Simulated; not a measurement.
Values are calculated unless marked as measured or tabulated.
Question: Species: Po3+. Configuration: [Hg] 6p1 (the NIST ground configuration). Level of theory: Dirac Kohn-Sham, Wu-Cohen GGA, spin-unpolarised, spherical densities, finite nucleus; open shells fill j = l - 1/2 first; Fermi nuclear charge, rms radius 5.5628 fm (a radial shooting solver on a logarithmic mesh with Libxc functionals).

Spin-orbit splittings of the eigenvalues, e(l+1/2) - e(l-1/2), with zeta = 2 splitting/(2l+1) and mean radii in bohr:

| shell | occ. | splitting (eV) | zeta (eV) | <r> j=l-1/2 | <r> j=l+1/2 |
|---|---|---|---|---|---|
| 2p | 6 | ? | ? | 0.05291 | 0.06208 |
| 3p | 6 | 551.8 | 367.9 | 0.1587 | 0.1754 |
| 3d | 10 | 116.5 | 46.62 | 0.1521 | 0.1571 |
| 4p | 6 | 136.9 | 91.30 | 0.3704 | 0.4053 |
| 4d | 10 | 25.56 | 10.22 | 0.4079 | 0.4190 |
| 4f | 14 | 5.980 | 1.709 | 0.4261 | 0.4321 |
| 5p | 6 | 27.23 | 18.16 | 0.8588 | 0.9461 |
| 5d | 10 | 3.490 | 1.396 | 1.144 | 1.181 |
| 6p | 1 | 3.675 | 2.450 | 2.203 | 2.422 |

Estimate the 2p splitting.

Answer: 2456 eV (zeta = 1638 eV).

Time and hardware: the run behind this took 0.22 s of wall time on one thread (processor not recorded).
